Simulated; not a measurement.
Reactions of C4H7B (`BC(C)=C=C`).

Program: an electronic-structure code. Geometries: PBE0-D4/def2-TZVP. ΔE: electronic, gas phase. CBS: MP2 limit from def2 TZ/QZ plus the TZ coupled-cluster correction, frozen cores. This one scheme is used for every species. DFT in def2-TZVPP. For Ga, Ge outer-core shells are correlated without core-valence functions, which leaves a few kJ/mol of doubt a bond. Scalar relativity is left out up to krypton. One conformer a species, not always the lowest.

```tsv
reaction	CCSD(T)/CBS(def2) (kcal/mol)
`BC(C)=C=C` + `N=CO` → `BN=CO` + `C=C=CC`	-16.3
`BC(C)=C=C` + HCl → `C=C=C(C)Cl` + BH₃	24.2
`BC(C)=C=C` + `CC[O][GaH2]` → `[BH2][GaH][O]CC` + `C=C=CC`	?
`BC(C)=C=C` + `[OH][AlH][CH2]S` → `B[O][AlH][CH2]S` + `C=C=CC`	-24.7
`BC(C)=C=C` + `S[CH2][GeH3]` → `BS[CH2][GeH3]` + `C=C=CC`	?
`BC(C)=C=C` + H₂S → `C=C=C(C)S` + BH₃	19.9
`BC(C)=C=C` + `CC[SiH2]C` → `BCC[SiH2]C` + `C=C=CC`	9.2
`BC(C)=C=C` + `C=C(C)F` → `B/C=C(/C)F` + `C=C=CC`	0.2
```

**Question.** Fill in the missing values. (An estimate is asked.)

**Answer.** Computed: `BC(C)=C=C` + `CC[O][GaH2]` → `[BH2][GaH][O]CC` + `C=C=CC`: +9.9 kcal/mol; `BC(C)=C=C` + `S[CH2][GeH3]` → `BS[CH2][GeH3]` + `C=C=CC`: -17.4 kcal/mol.

Largest T1 diagnostic: 0.015, for `BN=CO`.

Wall times of runs on species here: PBE0-D4/def2-TZVP vibrational analysis (13 runs), 1.5 s to 3.1 min each. They ran on 2 to 4 threads of various Arm Neoverse and Intel Xeon processors (where recorded). Some shared hosts; development build.
